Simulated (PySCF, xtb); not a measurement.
B(H)3(SMe2) cation (C₂H₉BS), SMILES B.CSC (of its parts, which are bonded in the computed structure), charge +1, multiplicity 2.

Harmonic wavenumbers (cm⁻¹) from GFN2-xTB in xtb at its own minimum, in rising order: 86, 151, 177, 209, 213, 250, 503, 622, 696, 709, 743, 881, 915, 915, 976, 992, 1045, 1079, 1316, 1320, 1394, 1407, 1409, 1420, 2398, 2485, 2555, 3036, 3037, 3050, 3052, 3059, 3061.

Task: What does PBE-D3(BJ)/def2-SVP run with PySCF give at its own minimum? (An estimate is asked for; the answer gives what the named calculation found.)

Result: 108, 158, 164, 187, 227, 245, 418, 585, 592, 665, 685, 723, 786, 888, 942, 972, 1015, 1041, 1272, 1297, 1371, 1378, 1383, 1390, 2022, 2208, 2660, 2996, 2997, 3124, 3128, 3130, 3131. Paired by order, the mean absolute difference is 65 cm⁻¹ and the zero-point energies are 64.6 and 62.7 kcal/mol.
